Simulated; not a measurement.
Reactions of CH$_{9}$NOSi$_{2}$ (`C[SiH](N)[SiH2]O`).

Gas-phase electronic energies from the program, PBE0-D4/def2-TZVP geometries. CBS: MP2 limit from def2 TZ/QZ plus the TZ coupled-cluster correction, frozen cores. This one scheme is used for every species. Functionals use def2-TZVPP. def2 core potentials past Kr. For Ge, Se, W outer-core shells are correlated without core-valence functions, which leaves a few kJ/mol of doubt a bond. Scalar relativity is left out up to krypton. Each species was taken in one conformer, which may not be the lowest.

```json
{"reaction": "`C[SiH](N)[SiH2]O` + `[NH2][W](=[O])([F])=[S]` → `C[SiH](N)[SiH2]N` + `[O]=[W]([OH])([F])=[S]`", "CCSD(T)/CBS(def2) (kJ/mol)": "25"}
{"reaction": "`C[SiH](N)[SiH2]O` + `B[SiH2][SiH3]` → `B[SiH2][SiH](C)N` + `O[SiH2][SiH3]`", "CCSD(T)/CBS(def2) (kJ/mol)": "?"}
{"reaction": "`C[SiH](N)[SiH2]O` + `N#CN` → `C[SiH](N)NC#N` + `O[SiH3]`", "CCSD(T)/CBS(def2) (kJ/mol)": "?"}
{"reaction": "`C[SiH](N)[SiH2]O` + `[SH][GeH3]` → `O[SiH2][S][GeH3]` + `C[SiH2]N`", "CCSD(T)/CBS(def2) (kJ/mol)": "?"}
{"reaction": "`C[SiH](N)[SiH2]O` + H₂Se → `C[SiH](N)[SeH]` + `O[SiH3]`", "CCSD(T)/CBS(def2) (kJ/mol)": "-87"}
{"reaction": "`C[SiH](N)[SiH2]O` + `NCOCO` → `OCO[SiH2]O` + `C[SiH](N)CN`", "CCSD(T)/CBS(def2) (kJ/mol)": "-185"}
{"reaction": "`C[SiH](N)[SiH2]O` + `N[SiH2][SeH]` → `O[SiH2][SiH2][SeH]` + `C[SiH](N)N`", "CCSD(T)/CBS(def2) (kJ/mol)": "-24"}
{"reaction": "`C[SiH](N)[SiH2]O` + `N[Si](O)(F)F` → `O[SiH2]N[Si](O)(F)F` + `C[SiH2]N`", "CCSD(T)/CBS(def2) (kJ/mol)": "-89"}
{"reaction": "`C[SiH](N)[SiH2]O` + `N[Si](O)(Cl)Cl` → `O[SiH2]N[Si](O)(Cl)Cl` + `C[SiH2]N`", "CCSD(T)/CBS(def2) (kJ/mol)": "-92"}
{"reaction": "`C[SiH](N)[SiH2]O` + `C[SiH](O)Cl` → `O[SiH2]C[SiH](O)Cl` + `C[SiH2]N`", "CCSD(T)/CBS(def2) (kJ/mol)": "-39"}
```

(1) Fill in the missing values. (Estimate.)

Largest T1 diagnostic: 0.023, for `[O]=[W]([OH])([F])=[S]`.

Results:

(1) The calculation gave: `C[SiH](N)[SiH2]O` + `B[SiH2][SiH3]` → `B[SiH2][SiH](C)N` + `O[SiH2][SiH3]`: +1.1 kJ/mol; `C[SiH](N)[SiH2]O` + `N#CN` → `C[SiH](N)NC#N` + `O[SiH3]`: -95.0 kJ/mol; `C[SiH](N)[SiH2]O` + `[SH][GeH3]` → `O[SiH2][S][GeH3]` + `C[SiH2]N`: -87.8 kJ/mol.

Wall-clock times of runs on species here (3 to 15 atoms): PBE0-D4/def2-TZVPP single point (27 runs), 0.56 to 8 s each on 2 to 4 threads, plus one NVIDIA H100 GPU for 4 of the runs; PBE0-D4/def2-TZVP relaxation (27 runs), 3.7 to 92 s each on 2 to 4 threads, plus one NVIDIA H100 GPU for 5 of the runs; CCSD(T)/def2-TZVPP single point (27 runs), 1.4 s to 16 min each on 2 to 4 threads, plus one NVIDIA H100 GPU for 7 of the runs; PBE0-D4/def2-TZVP vibrational analysis (14 runs), 4.5 s to 2.8 min each on 2 to 4 threads. They ran on various AMD EPYC, Arm Neoverse and Intel Xeon processors (where recorded). Some hosts and some GPUs were shared, so the times are rough. The program was a development build.
